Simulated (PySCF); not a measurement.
Species: Cu(CO)(OMe), C₂H₃CuO₂ (singlet state).
Bonds: Cu1–C2, Cu1–O4, C2–O3, O4–C5. Hydrogens: H6, H7, H8 on C5.

Computed, not measured: PBE0-D3(BJ)/def2-SVP geometry optimisation, gas phase (PySCF 2.14.0).

(1) Give the optimised bond lengths and angles.

## Answers

(1) 
```csv
bond,length (Å)
Cu1–C2,1.784
Cu1–O4,1.754
C2–O3,1.133
O4–C5,1.373
"C5–H6, C5–H7, C5–H8",1.112
```

Bonds in one row agree within 0.01 Å and their mean is given. A selection of angles:
```csv
angle,degrees
C2–Cu1–O4,179.4
Cu1–C2–O3,177.6
Cu1–O4–C5,135.6
O4–C5–H6,113.9
O4–C5–H8,110.9
H6–C5–H7,106.1
```

The C–O distances run from 1.133 Å (C2–O3) to 1.373 Å (O4–C5), a spread of 0.240 Å. The 5 heavy atoms lie in one plane (0.004 Å rms).

Point group: near Cs, missed by 0.20 Å at most; the miss may be what the optimiser left on a soft mode. No frequency check.

Hardware: an Intel Xeon at 2.50 GHz with one thread, shared host with 64 logical CPUs at a one-minute load of 57. Cost: 3.4 min wall, 2.3 min CPU, 0.41 GiB resident at most. That covers the optimisation of the geometry.
